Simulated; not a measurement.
Reactions of FH$_{3}$OSeSi (`O[SiH](F)[SeH]`).

Computed with an electronic-structure code on PBE0-D4/def2-TZVP structures; ΔE is electronic, products minus reactants. CBS: MP2 limit from def2 TZ/QZ plus the TZ coupled-cluster correction, frozen cores. This one scheme is used for every species. Elements past krypton have def2 core potentials. For In, Se outer-core shells are correlated without core-valence functions, which leaves a few kJ/mol of doubt a bond. Scalar relativity is left out up to krypton. Each species was taken in one conformer, which may not be the lowest.

**Question.** Order these by ΔE at CCSD(T)/CBS, lowest first. (Best estimate.)
A. `O[SiH](F)[SeH]` + SiH₄ → `O[SiH]([SiH3])[SeH]` + H–F
B. `O[SiH](F)[SeH]` + CH₄ → `C[SiH](F)[SeH]` + H₂O
C. `O[SiH](F)[SeH]` → `O[Si]F` + H₂Se
D. `O[SiH](F)[SeH]` + H₂Se → `[SeH][SeH]` + `O[SiH2]F`
E. `O[SiH](F)[SeH]` + CH₃OH → `CO[SiH](O)F` + H₂Se
F. `O[SiH](F)[SeH]` + `O[SiH](O)S` → `O[SiH](O)S[SiH](O)F` + H₂Se
G. `O[SiH](F)[SeH]` + `C[Se][In]([F])[F]` → `[F][In]([F])[SeH]` + `C[Se][SiH](O)F`
H. `O[SiH](F)[SeH]` + `C=C[SiH2]O` → `F[SiH2][SeH]` + `O/C=C/[SiH2]O`

**Answer.** E (-12.9 kcal/mol), F (-3.5 kcal/mol), G (0.0 kcal/mol), D (+16.8 kcal/mol), B (+25.5 kcal/mol), A (+36.8 kcal/mol), H (+39.0 kcal/mol), C (+49.2 kcal/mol).

Largest T1 diagnostic: 0.015, for `[F][In]([F])[SeH]`.

Wall times of runs on species here (2 to 12 atoms): PBE0-D4/def2-TZVP relaxation (21 runs), 0.76 to 72 s each on 2 to 4 threads, plus one NVIDIA H100 GPU for one of the runs; PBE0-D4/def2-TZVP vibrational analysis (17 runs), 0.8 s to 4 min each on 2 to 4 threads. They ran on various AMD EPYC, Arm Neoverse and Intel Xeon processors (where recorded). Some hosts and some GPUs were shared, and the program was a development build.
